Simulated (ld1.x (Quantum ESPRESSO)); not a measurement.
**Lu (Z = 71): excitation energies, all-electron against PAW**

```json
{"Element": "Lu (Z = 71)", "Generator": "ld1.x (Quantum ESPRESSO) 7.5", "Type": "PAW", "Functional": "PBE", "Relativity": "scalar-relativistic", "Frozen core": "[Kr] 4d10", "Valence charge": "25", "Reference configuration": "4f14 5s2 5p6 5d1 6s1.75 6p0 (charge +0.25)", "Partial waves": "5s (bound): rcut 1.55, rcutus 1.80 bohr; 6s (bound): rcut 1.55, rcutus 1.80 bohr; 5p (bound): rcut 1.85, rcutus 2.20 bohr; 6p (bound, empty): rcut 1.85, rcutus 2.20 bohr; 5d (bound): rcut 2.10, rcutus 2.30 bohr; 5d channel at 5.15 Ry: rcut 2.10, rcutus 2.30 bohr; 4f (bound): rcut 0.50, rcutus 0.60 bohr; 4f channel at 1.85 Ry: rcut 0.50, rcutus 0.60 bohr", "Local potential": "all-electron potential smoothed inside 1.15 bohr (lloc = -1)", "Core correction": "Bessel-smoothed model core, default radius (core density twice the valence density)", "Augmentation charge": "GAUSS, radius 0.55 bohr"}
```

Energies are relative to the spin-unpolarised reference configuration 4f14 5s2 5p6 5d1 6s1.75 6p0; without spin polarisation the order of configurations can differ from experiment. Not all tests gave a result: test run stopped at test 4 of 7 (negative rho).

Its overlap operator is not positive definite in a basis up to 400 Ry (lowest eigenvalue s -0.03, p -0.31), so the file is unfit for use: the generalised eigenproblem breaks down once the basis is large enough, and its test numbers describe a broken file.

| valence configuration | charge | ΔE all-electron (eV) | error AE − PS (meV) |
| --- | --- | --- | --- |
| 4f14 5s2 5p6 5d1 6s2 6p0 | 0 | -1.327 | +0.2 |
| 4f14 5s2 5p6 5d1 6s1 6p0 | +1 | 6.039 | -7.0 |
| 4f14 5s2 5p6 5d1 6s0 6p0 | +2 | 19.317 | -40 |

The ghost test of this file was not conclusive.

The calculation behind this took 2.9 s (wall time) on one thread (processor not recorded).
